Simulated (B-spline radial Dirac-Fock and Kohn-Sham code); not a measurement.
# Core and valence levels of Pu⁶²⁺

System: plutonium as Pu⁶²⁺, configuration [Ar] 3d10 4s2 4p2; nuclear rms radius 5.8948 fm (A = 244).

The run's input, task.json:

```json
{"items": [{
  "Z": 94,
  "q": 62,
  "cfg": [[1, 0, 2], [2, 0, 2], [2, 1, 6], [3, 0, 2], [3, 1, 6], [3, 2, 10], [4, 0, 2], [4, 1, 2]],
  "A": 244,
  "rrms": 5.8948,
  "do": ["binding"]
}]}
```

Launch: `python xray_run.py task.json out`

The computed values come from a radial B-spline solver: relaxed Dirac-Fock hole states (ΔSCF) with Breit and QED corrections and a finite nucleus. No correlation. Energies are counted from the vacuum level.

All terms are in eV, carry their sign (relaxation lowers the binding energy) and add up to the binding energy; ⟨r⟩ is the mean radius of the orbital in the initial state.

| subshell | −ε (Koopmans) | relaxation | Gaunt | retardation | self-energy | vacuum polarisation | binding energy | ⟨r⟩ (bohr) |
| --- | --- | --- | --- | --- | --- | --- | --- | --- |
| 1s | 126531.3 | -62.44 | -572.61 | 55.07 | -372.87 | 96.00 | 125674.4 | 0.013 |
| 2s | 27073.2 | -23.05 | -72.10 | 5.77 | -62.15 | 15.46 | 26937.1 | 0.055 |
| 2p1/2 | 26246.4 | -28.36 | -119.64 | 11.09 | -6.20 | 1.96 | 26105.2 | 0.044 |
| 2p3/2 | 21963.3 | -22.66 | -75.55 | 18.00 | -5.85 | -0.45 | 21876.8 | 0.055 |
| 3s | 9590.5 | -4.41 | -16.48 | 1.51 | -15.19 | 3.76 | 9559.7 | 0.140 |
| 3p1/2 | 9223.8 | -5.42 | -26.36 | 2.18 | -1.97 | 0.54 | 9192.8 | 0.131 |
| 3p3/2 | 8179.2 | -4.03 | -16.61 | 4.11 | -1.71 | -0.14 | 8160.8 | 0.148 |
| 3d3/2 | 7628.5 | -5.72 | -12.51 | 1.32 | 0.85 | -0.16 | 7612.3 | 0.128 |
| 3d5/2 | 7417.8 | -5.13 | -9.18 | 1.44 | 0.32 | -0.15 | 7405.1 | 0.133 |
| 4s | 4664.3 | -0.48 | -5.82 | 0.65 | -5.16 | 1.28 | 4654.7 | 0.278 |
| 4p | 4273.6 | -0.46 | -6.80 | 1.35 | -0.63 | 0.03 | 4267.1 | 0.297 |

For the deepest level, K (1s), the Breit terms make up -0.412 % of the binding energy, QED -0.220 % and orbital relaxation -0.050 %.

Spin-orbit splittings: 2p 4228.5 eV, 3p 1032.0 eV, 3d 207.2 eV.

Going to the tabulated ground configuration of the next ion removes an electron from N2,3 (4p), computed at 4267.1 eV. NIST lists 4496 ± 15 eV as the ionisation energy of this species (theoretical), +228.91 eV from the computed value. Where a p, d or f shell is open in either ion the computed value averages over both j values and all terms, while the table refers to the lowest levels; that difference holds spin-orbit splitting (largest in heavy or highly charged ions), term energies where several electrons share open shells, and correlation, and it can reach 10 % or more.
